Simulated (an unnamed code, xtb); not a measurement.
# Isomers of C2H9AlSi in order of energy

8 gas-phase structures of C2H9AlSi, found in a search over its isomers (lower ones may exist). Each was relaxed with GFN2-xTB; where two conformers were screened, the lower at r2SCAN-D4/def2-SVP//GFN2-xTB is listed:

A. `C[CH2][AlH][SiH3]`, a singlet
B. `[AlH2][CH2]C[SiH3]`, a singlet
C. `[CH3][AlH][SiH2]C`, a singlet
D. `[CH3][AlH][CH2][SiH3]`, a singlet
E. `C[SiH](C)[AlH2]`, a singlet
F. `C[C@H]([AlH2])[SiH3]`, a singlet
G. `CC[SiH2][AlH2]`, a singlet
H. `C[SiH2][CH2][AlH2]`, a singlet

Task: Which do you expect lowest at r2SCAN-D4/def2-SVP//GFN2-xTB, and how would the others follow?

Result: Calculated order at r2SCAN-D4/def2-SVP//GFN2-xTB: D (0.0), H (7.6), C (19.6), E (36.3), A (59.8), F (70.6), G (74.9), B (77.7) kJ/mol. Less than 1 kcal/mol parts G and B, so the order within that pair means little.

Energies above the lowest of each column, in kJ/mol; the last columns are at r2SCAN-D4/def2-SVP geometries and were run for some of them only (a dash: not run or not comparable):

```csv
structure,GFN2-xTB,HF/STO-3G,r2SCAN-D4/def2-SVP//GFN2-xTB,r2SCAN-D4/def2-SVP,CCSD(T)/def2-SVP + ΔMP2/def2-TZVPP
D,27.4,0.0,0.0,0.0,0.0
H,0.0,24.7,7.6,4.8,3.1
C,42.2,28.8,19.6,12.5,16.3
E,29.2,59.3,36.3,22.3,23.9
A,40.9,56.2,59.8,56.7,–
F,5.7,82.8,70.6,–,–
G,3.6,99.2,74.9,–,–
B,1.5,83.4,77.7,–,–
```

CCSD(T)/def2-SVP + ΔMP2/def2-TZVPP has D and H within 1 kcal/mol of each other at the bottom, and every level picks one of them. Flexible structures stand in one conformer each, not always the lowest. Frequencies (r2SCAN-D4/def2-SVP) were run for C, D, E, H alone. ΔMP2 is the change of the MP2 energy from the smaller to the larger basis.

Over these structures GFN2-xTB departs from r2SCAN-D4/def2-SVP//GFN2-xTB by 34.7 kJ/mol on average once a common shift is removed. The r2SCAN-D4/def2-SVP//GFN2-xTB energy: about 3.1 s on a shared host (unnamed code, xtb 6.7.1).
